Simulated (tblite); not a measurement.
Compound: C6H13ClOSi.
Cartesian coordinates in Å at the GFN2-xTB level; atoms count from 1:
```
atom  x, y, z in Å
C1    -2.2250   -1.3011   -0.4135
C2    -0.9283   -0.4957   -0.4927
C3     0.2261   -1.3377    0.0684
C4     1.6035   -0.8400   -0.3460
Cl5    2.8135   -2.0348    0.2229
C6     2.0136    0.5315    0.2025
O7     1.4727    1.5797   -0.5614
C8     0.3864    2.2744    0.0326
Si9   -1.1310    1.1674    0.4210
H10   -3.0504   -0.7395   -0.8430
H11   -2.1322   -2.2412   -0.9551
H12   -2.4717   -1.5285    0.6211
H13   -0.7169   -0.3057   -1.5509
H14    0.1240   -2.3638   -0.2984
H15    0.1697   -1.3774    1.1596
H16    1.6914   -0.8144   -1.4362
H17    3.1043    0.6215    0.1274
H18    1.7340    0.6178    1.2585
H19    0.1270    3.0388   -0.7009
H20    0.7367    2.8011    0.9304
H21   -1.2095    0.9136    1.8675
H22   -2.3485    1.8533   -0.0196
```

Level: GFN2-xTB in tblite, geometry and Hessian alike; calculated harmonic values, unscaled, isolated species. Errors from tens to a few hundred cm⁻¹ against measured bands are possible. Modes of hydrogen on silicon can be 10 to 20 % off. One conformer, not necessarily the lowest.

Harmonic wavenumbers (cm⁻¹): 58.9, 78.7, 131.3, 179.1, 198.0, 231.1, 278.8, 296.7, 327.6, 362.4, 369.3, 436.0, 471.1, 487.5, 579.0, 647.9, 684.0, 754.2, 778.0, 781.4, 787.3, 890.6, 900.8, 951.8, 983.1, 1013.1, 1045.2, 1087.0, 1103.8, 1121.4, 1136.4, 1164.1, 1182.1, 1224.5, 1262.5, 1277.6, 1286.9, 1298.2, 1313.6, 1334.9, 1349.2, 1421.0, 1457.8, 1464.4, 1494.9, 1507.4, 1509.7, 2206.4, 2252.8, 2866.9, 2918.7, 2924.2, 2927.4, 2940.9, 2949.1, 2967.2, 2980.6, 3013.2, 3032.3, 3042.8.

A = 1574, B = 837.4, C = 588.0 MHz; mass 164.042 u (most abundant isotopes); point group C1, symmetry number 1.

Question: What is the zero-point energy?

Answer: Half the sum of the wavenumbers: 38861 cm⁻¹ = 111.11 kcal/mol.

Question: What is S at 350 K and 1 bar for an ideal gas of classical rigid rotors and harmonic oscillators?

Answer: Translation 42.02, rotation 30.88, vibration 35.90: S = 108.8 cal/(mol K).

Question: And Cp and H(350 K) − H(0)?

Answer: Cp = 49.09 cal/(mol K), of which vibrations give 41.14 (their classical limit is 60 R = 119.2); H(350 K) − H(0) = 9.73 kcal/mol without the zero-point energy, 6.95 from vibrations.

Question: Which modes carry the vibrational entropy at 350 K?

Answer: 58.9 cm⁻¹: 4.81; 78.7 cm⁻¹: 4.24; 131.3 cm⁻¹: 3.24; 179.1 cm⁻¹: 2.64; 198.0 cm⁻¹: 2.45; 231.1 cm⁻¹: 2.16 cal/(mol K); the other 54 give 16.36 together.

Question: How do the functions run with temperature in this model?

Answer: 
| T (K) | S (cal/(mol K)) | Cp (cal/(mol K)) | H − H(0) (kcal/mol) | G − H(0) (kcal/mol) | ln q(vib) |
| --- | --- | --- | --- | --- | --- |
| 150 | 78.9 | 24.9 | 2.34 | -9.50 | 2.57 |
| 250 | 94.4 | 36.9 | 5.43 | -18.18 | 5.26 |
| 298.15 | 101.4 | 42.8 | 7.35 | -22.90 | 6.60 |
| 400 | 115.7 | 54.8 | 12.33 | -33.96 | 9.51 |
| 600 | 141.7 | 73.5 | 25.28 | -59.76 | 15.28 |
| 900 | 175.3 | 91.5 | 50.26 | -107.46 | 23.62 |

q(vib) and H(0) count from the zero-point level.

Hindered rotation and anharmonicity are outside this model. Other conformers, if any are populated, would add a mixing term that is left out. The structure is chiral; the term R ln 2 for an equal mix with its mirror image is left out.

Timing: the GFN2-xTB harmonic vibrations run behind this (22 atoms in its input) took 1.2 s of wall time on one thread of Arm Neoverse V1, with a peak memory of 0.18 GiB. The host was shared with other jobs.
